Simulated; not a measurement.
These are the eigenvalues of the occupied orbitals of an atom or ion with whole-number occupations (eV). Method: Dirac Kohn-Sham, PBE, spin-unpolarised, spherical densities, finite nucleus; Fermi nuclear charge, rms radius of each element as measured or else 0.836 A^(1/3) + 0.57 fm; computed with a radial shooting solver on a logarithmic mesh with Libxc functionals.

1s1/2: -128401.7
2s1/2: -24412.61
2p1/2: -23606.94
2p3/2: -18867.97
3s1/2: -6279.519
3p1/2: -5905.275
3p3/2: -4801.216
3d3/2: -4205.977
3d5/2: -3987.506
4s1/2: -1671.906
4p1/2: -1499.625
4p3/2: -1205.585
4d3/2: -931.0676
4d5/2: -877.7780
4f5/2: -516.3790
4f7/2: -501.9899
5s1/2: -411.7884
5p1/2: -342.4484
5p3/2: -269.1699
5d3/2: -167.0331
5d5/2: -156.0428
6s1/2: -94.0163
6p1/2: -72.8298
6p3/2: -59.8160
5f5/2: -46.3053

Which element is it, and in what charge state? The configuration may be excited. Open shells, if any, fill j = l - 1/2 first.

Answer. Z = 96, curium, charge +4: Cm4+ in [Rn] 5f6. The list shows which subshells hold electrons but not how many an open one holds; the 1s level, -4718.7 hartree, gives Z - s = 97.1 by -(Z - s)^2/2, which with screening and relativity narrows Z to a few neighbours, and the depths of the outer levels then fix element, charge and occupations together.

Cost: the calculation behind this needed 0.22 s of wall time on one thread (processor not recorded).
